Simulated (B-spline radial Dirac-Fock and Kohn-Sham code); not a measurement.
Calculated with a radial finite-basis atomic code, using relaxed Dirac-Fock hole states (ΔSCF) with Breit and QED corrections and a finite nucleus. Free neutral atoms.

Question: Order these X-ray lines by photon energy, lowest first.
A. Dy Lγ2
B. Gd Lγ4
C. Pb Lβ2
D. Tb Lβ15
E. Ac Lβ2
F. Pb Lγ2

Answer: D (7353.8 eV), B (8362.7 eV), A (8712.8 eV), C (12618.3 eV), F (15097.3 eV), E (15224.9 eV).
